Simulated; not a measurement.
Problem. The einsteinium ion Es13+ is in [Hg] 5f5 6p1. Calculated with a radial shooting solver on a logarithmic mesh with Libxc functionals: scalar-relativistic Kohn-Sham, PBEsol, spin-polarised, spherical densities, finite nucleus; Fermi nuclear charge, rms radius of each element as measured or else 0.836 A^(1/3) + 0.57 fm. Open shells are filled with parallel spins first. One electron is removed from 5f, 5d, 6p, 6s in turn, with full relaxation. Which removal costs least, and what does each cost?

Solution. 6p 224.93 eV; 5f 234.73 eV; 6s 267.93 eV; 5d 369.23 eV. The 6p electron leaves first.

Run times: 5 timed runs behind this needed 0.29 to 0.34 s of wall time each (median 0.32 s), on one thread (processor not recorded).
